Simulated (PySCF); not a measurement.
## Indirect couplings

Geometry:
```json
{"atom": "O1", "x (Å)": "2.832", "y (Å)": "-1.411", "z (Å)": "-0.298"}
{"atom": "C2", "x (Å)": "2.257", "y (Å)": "-0.364", "z (Å)": "-0.388"}
{"atom": "N3", "x (Å)": "0.890", "y (Å)": "-0.163", "z (Å)": "-0.156"}
{"atom": "B4", "x (Å)": "0.030", "y (Å)": "-1.279", "z (Å)": "0.208"}
{"atom": "N5", "x (Å)": "-1.342", "y (Å)": "-0.993", "z (Å)": "0.437"}
{"atom": "B6", "x (Å)": "-1.908", "y (Å)": "0.312", "z (Å)": "0.331"}
{"atom": "N7", "x (Å)": "-1.025", "y (Å)": "1.374", "z (Å)": "-0.032"}
{"atom": "B8", "x (Å)": "0.356", "y (Å)": "1.174", "z (Å)": "-0.279"}
{"atom": "H9", "x (Å)": "2.775", "y (Å)": "0.582", "z (Å)": "-0.671"}
{"atom": "H10", "x (Å)": "0.471", "y (Å)": "-2.391", "z (Å)": "0.306"}
{"atom": "H11", "x (Å)": "-1.948", "y (Å)": "-1.763", "z (Å)": "0.691"}
{"atom": "H12", "x (Å)": "-3.081", "y (Å)": "0.512", "z (Å)": "0.540"}
{"atom": "H13", "x (Å)": "-1.399", "y (Å)": "2.311", "z (Å)": "-0.114"}
{"atom": "H14", "x (Å)": "1.085", "y (Å)": "2.087", "z (Å)": "-0.583"}
```

Couplings: B3LYP/pcJ-1 (spin–dipole term only in couplings to heteroatoms) in PySCF 2.14, geometry PBE0-D3(BJ)/def2-SVP; gas phase, one conformer, non-relativistic. Couplings are averaged over pairs made equivalent by symmetry, fast rotation or ring inversion, so a value needn't be that of the named pair in this geometry, while other rotamers aren't included; one pair stands for each set, and the list holds a selection of those of at least 1.5 Hz over up to four bonds, among pairs with at least one C or N or B or H atom (others weren't computed).

Isotopes: ¹³C, ¹H, ¹¹B, ¹⁵N, ¹⁷O. Couplings to quadrupolar nuclei such as 17O and 33S are rarely resolved in practice.

```tsv
pair	bonds	J (Hz)
O1, C2	1	?
C2, N3	1	-8.5
C2, H9	1	?
N3, B4	1	-24.9
B4, N5	1	-26.3
B4, H10	1	157.4
N5, B6	1	-25.5
N5, H11	1	-83.3
B6, H12	1	151.3
O1, N3	2	?
O1, H9	2	-6.9
C2, B4	2	?
N3, H9	2	-16.9
N3, H10	2	-2.9
N5, H10	2	-4.2
N5, H12	2	-4.7
O1, B4	3	-1.8
C2, H10	3	5.9
N3, B6	3	-1.9
N3, H11	3	-3.5
B4, H12	3	?
B4, H14	3	?
B6, H10	3	4.3
H10, H11	3	6.0
H11, H12	3	?
H11, H13	4	?
```

**Question.** Estimate the withheld couplings, with signs.

**Answer.** 
- ¹J(O1,C2) = 28.8 Hz (bond length 1.198 Å)
- ¹J(C2,H9) = 208.0 Hz (bond length 1.115 Å, sp2 carbon)
- ²J(O1,N3) = -1.7 Hz (angle at C2 126°)
- ²J(C2,B4) = 3.4 Hz (mean over equivalent pairs that range from 0.8 to 6.1 Hz in this conformer)
- ³J(B4,H12) = 4.1 Hz (dihedral angle 180°)
- ³J(B4,H14) = 2.8 Hz (dihedral angle 180°)
- ³J(H11,H12) = 5.2 Hz (dihedral angle 0°)
- ⁴J(H11,H13) = 1.9 Hz

Run time: the B3LYP/pcJ-1 indirect spin-spin coupling run behind this (14 atoms in its input) took 2.7 min on one thread of Intel Xeon at 2.5 GHz, with a peak memory of 1.1 GiB. The host was shared, so the time is rough.
